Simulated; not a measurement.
Results of a calculation; reference values are marked as such.
Li, configuration [He] 2s1.

Code: a radial shooting solver on a logarithmic mesh with Libxc functionals. Model: non-relativistic Kohn-Sham, PBE, spin-polarised, spherical densities, point nucleus; open shells are filled with parallel spins first.

Energy parts (hartree):
| part | energy |
|---|---|
| total | -7.46218 |
| kinetic | 7.41580 |
| electron-nucleus | -17.12696 |
| Hartree | 4.05129 |
| exchange-correlation | -1.80231 |

Orbitals (lengths in bohr, moments of r in powers of bohr):
[
 {"orbital": "1s up", "occ.": "1", "eigenvalue (hartree)": "-1.90129", "<1/r>": "2.673"},
 {"orbital": "1s down", "occ.": "1", "eigenvalue (hartree)": "-1.89298", "<1/r>": "2.673"},
 {"orbital": "2s up", "occ.": "1", "eigenvalue (hartree)": "-0.11862", "<1/r>": "0.3625"}
]

The highest occupied level is 2s up at -3.228 eV. The spin density at the nucleus is 0.2220 e/bohr^3 (1s 0.0027, 2s 0.2193), a Fermi contact field of 11.6 T. The density falls to 0.001 e/bohr^3 at r = 4.16 bohr. Summed over all electrons, <r^2> = 17.96 bohr^2, which gives a Langevin (diamagnetic) susceptibility term of -14.2 x 10^-6 cm^3/mol.

Run time: the calculation behind this took 0.07 s of wall time on one thread (processor not recorded).
